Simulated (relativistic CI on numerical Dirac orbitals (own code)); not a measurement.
## Radial parameters of Fr XV

Calculated at this level of theory: Dirac-Coulomb-Breit CI, KLI orbitals optimised for each configuration, a model potential for QED, unscaled Slater integrals (own radial code, finite nucleus).

Slater integrals F^k, G^k are unscaled and averaged over j, outside the closed core [Kr] 4d10 4f14; ζ comes from projecting the Hamiltonian with its Breit term on Σ l·s of the shell.

- 5s2 5p6 5d5: F^2(5d,5d) = 113980, F^4(5d,5d) = 78291, ζ(5d) = 19621 cm⁻¹; <r>(5d) = 0.9272, <r^2>(5d) = 0.9658 (bohr units).
- 5s2 5p6 5d4 5f: F^2(5d,5d) = 114170, F^4(5d,5d) = 78412, ζ(5d) = 19856, F^2(5d,5f) = 96565, F^4(5d,5f) = 64428, G^1(5d,5f) = 117220, G^3(5d,5f) = 74039, G^5(5d,5f) = 53530, ζ(5f) = 1986.9 cm⁻¹; <r>(5d) = 0.925, <r^2>(5d) = 0.9616, <r>(5f) = 1.138, <r^2>(5f) = 1.469 (bohr units).
- 5s2 5p5 5d6: ζ(5p) = 209650, F^2(5d,5d) = 114150, F^4(5d,5d) = 78407, F^2(5p,5d) = 119200, G^1(5p,5d) = 147290, G^3(5p,5d) = 93620, ζ(5d) = 19817 cm⁻¹; <r>(5p) = 0.8071, <r^2>(5p) = 0.7292, <r>(5d) = 0.9255, <r^2>(5d) = 0.9623 (bohr units).

Q: Give the Racah parameters of the d shell in 5s2 5p6 5d5.

A: B = F²/49 − 5F⁴/441 = 1439 cm⁻¹ and C = 35F⁴/441 = 6214 cm⁻¹.

Averages of the first 10 configurations, taken without configuration mixing, which lowers the lowest level and can move excited configurations by several eV; other configurations of the list can lie among them:

| Configuration | Parity | States | Average energy above the lowest level (eV) |
| --- | --- | --- | --- |
| 5s2 5p6 5d5 | even | 252 | 14.5 |
| 5s2 5p6 5d4 5f | odd | 2940 | 110.8 |
| 5s2 5p5 5d6 | odd | 1260 | 117.0 |
| 5s2 5p6 5d4 6s | even | 420 | 82.4 |
| 5s2 5p6 5d4 6p | odd | 1260 | 111.6 |
| 5s 5p6 5d6 | even | 420 | 201.6 |
| 5s2 5p6 5d3 5f 6s | odd | 3360 | 180.3 |
| 5s2 5p6 5d3 6s 6p | odd | 1440 | 181.1 |
| 5s2 5p6 5d4 7s | even | 420 | 171.9 |
| 5s2 5p6 5d3 6s2 | even | 120 | 153.3 |

Timing: the calculation behind this needed 2.4 s (wall time) on one thread of Intel Xeon Platinum 8375C (Ice Lake). The host was shared with other jobs.
